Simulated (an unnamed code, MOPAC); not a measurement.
System: BaCl (charge +1, singlet). SMILES: [Cl][Ba+]
Coordinates optimised at B3LYP-D3(BJ)/def2-TZVP (unnamed code):
```
Ba
Cl 1 2.5964
```
Charge +1, spin multiplicity 1.

Unscaled harmonic wavenumbers (cm⁻¹) in rising order, each level at its own minimum reached from this structure; the order of modes can differ between levels, and a negative number is imaginary. B3LYP-D3(BJ)/def2-TZVP (unnamed code): 328.

PM3 (MOPAC): 336. Zero-point energy 0.5 against 0.5 kcal/mol.

PM6 (MOPAC): 207. Zero-point energy 0.3 against 0.5 kcal/mol.

B3LYP/6-31G* with LANL2DZ past Ar (unnamed code): 267. Zero-point energy 0.4 against 0.5 kcal/mol.
